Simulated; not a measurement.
Interaction energy ladder

The pair of Cl⁻ (SMILES [Cl-], atom 1) and C2H3N (SMILES CC#N, atoms 2–7), both closed shells, in one local arrangement (a lower one may exist), relaxed at PBE0-D4/def2-TZVPD:

Cl1  (-0.277, -0.310, -3.085)
C2  (-0.183, -0.255, 0.230)
C3  (0.515, 0.680, 1.081)
N4  (1.067, 1.421, 1.769)
H5  (0.181, -1.267, 0.418)
H6  (-1.253, -0.220, 0.442)
H7  (-0.050, -0.049, -0.854)
(Å)

Computed with an electronic-structure code (basis: def2-TZVPPD, with def2-QZVPPD for the basis limit); correlated methods freeze the cores. B3LYP uses VWN-RPA correlation. Extrapolation: Hartree–Fock as exp(−7.88 √X), correlation as X^−2.97. Interaction energies count from these two fragments, frozen as in the pair, with the counterpoise correction; negative means bound.

Task: What is the interaction energy by CCSD(T) at an estimated basis limit (MP2 extrapolated from triple and quadruple zeta, plus CCSD(T) − MP2 in triple zeta)? (An estimate is asked for; the value comes from the calculation.)

Result: By the calculation: -60.3 kJ/mol. Hartree–Fock alone gives -48.2 kJ/mol at the basis limit. It counts from the two fragments frozen as in the pair.

The same quantity by other methods in triple zeta, and each one's difference from that estimate:
```tsv
method	E_int (kJ/mol)	difference
PBE-D4	-67.6	-7.3
revPBE-D4	-66.1	-5.8
BLYP-D4	-63.6	-3.3
r2SCAN-D4	-65.4	-5.1
B97M-V	-62.1	-1.8
PBE0-D4	-66.1	-5.8
B3LYP-D4	-63.6	-3.3
HSE06-D4	-66.2	-5.9
wB97X-V	-61.0	-0.7
wB97M-V	-61.1	-0.8
B2PLYP	-57.5	2.8
HF	-47.9	12.4
MP2	-57.9	2.4
CCSD	-55.2	5.1
CCSD(T)	-57.0	3.3
```
Differences are method less estimate.

Task: Which atoms make the shortest contact between the fragments?

Result: Cl1 and H7, 2.26 Å apart.

Energy to bend the free fragments (PBE0-D4 minima) into their shapes in the pair, CCSD(T)/def2-TZVPPD: C2H3N 1.5 kJ/mol. This must be added to the interaction energy to get the binding energy from relaxed fragments.

Basis-set superposition shift (counterpoise-corrected less uncorrected): CCSD(T) 4.3; MP2 4.1; HF 0.2; PBE0-D4 0.4; wB97M-V 0.4 kJ/mol.

T1 diagnostic: at most 0.013.

For scale, one of the runs: CCSD(T)/def2-TZVPPD, 213 basis functions, launched by `dft run in.yaml --threads 4 --pin off --events-out ev --progress --plain --max-ram 9574MiB`. Time: 19 s of wall clock on 4 CPU threads of an Arm Neoverse V2; the host was shared. Peak host memory: 1.9 GiB.
